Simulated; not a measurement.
Reactions of C2H6O2Si (`OC(O)=C[SiH3]`).

Isolated molecules relaxed with PBE0-D4/def2-TZVP; ΔE leaves out vibrations. CCSD(T)/CBS adds triple-zeta CCSD(T) − MP2 to the extrapolated MP2 energy (def2 sets, frozen cores). This one scheme is used for every species. Double bonds are as drawn, so ΔE can hold a change between cis and trans. Functionals use def2-TZVPP. For Ga outer-core shells are correlated without core-valence functions, which leaves a few kJ/mol of doubt a bond. Scalar relativity is left out up to krypton. Each species was taken in one conformer, which may not be the lowest.

```tsv
reaction	PBE-D4 (eV)	CCSD(T)/CBS(def2) (eV)
`OC(O)=C[SiH3]` + `ClC1=CO[SiH2]1` → `[SiH3]C1=CO[SiH2]1` + `OC(O)=CCl`	-0.17	-0.20
`OC(O)=C[SiH3]` + `[GaH3]` → `O/[C]([GaH2])=C/[SiH3]` + H₂O	-0.18	-0.34
`OC(O)=C[SiH3]` → `O/C=C/[SiH2]O`	-1.15	-1.36
`OC(O)=C[SiH3]` + NH₃ → `NC=C(O)O` + SiH₄	0.68	0.79
`OC(O)=C[SiH3]` → `OC1CO[SiH2]1`	-0.14	-0.28
`OC(O)=C[SiH3]` + `CO[SiH2]Cl` → `CO[SiH2][SiH3]` + `OC(O)=CCl`	1.75	2.00
`OC(O)=C[SiH3]` + `O[Si]S` → `[SiH3]O[Si]S` + `C=C(O)O`	-0.74	-0.90
`OC(O)=C[SiH3]` + HCl → `O/C(Cl)=C/[SiH3]` + H₂O	0.19	0.17
`OC(O)=C[SiH3]` + H₂ → `O/C=C/[SiH3]` + H₂O	-0.48	-0.64
`OC(O)=C[SiH3]` → `O=C(O)C[SiH3]`	-0.93	-0.93
```

Largest T1 diagnostic: 0.015, for `O[Si]S`.

Wall times of runs on species here (2 to 12 atoms): PBE-D4/def2-TZVPP single point (22 runs), 0.1 to 4.1 s each; PBE0-D4/def2-TZVP vibrational analysis (18 runs), 0.15 s to 3.1 min each. They ran on 2 to 4 threads of various AMD EPYC, Arm Neoverse and Intel Xeon processors (where recorded). Some hosts were shared, and the program was a development build.
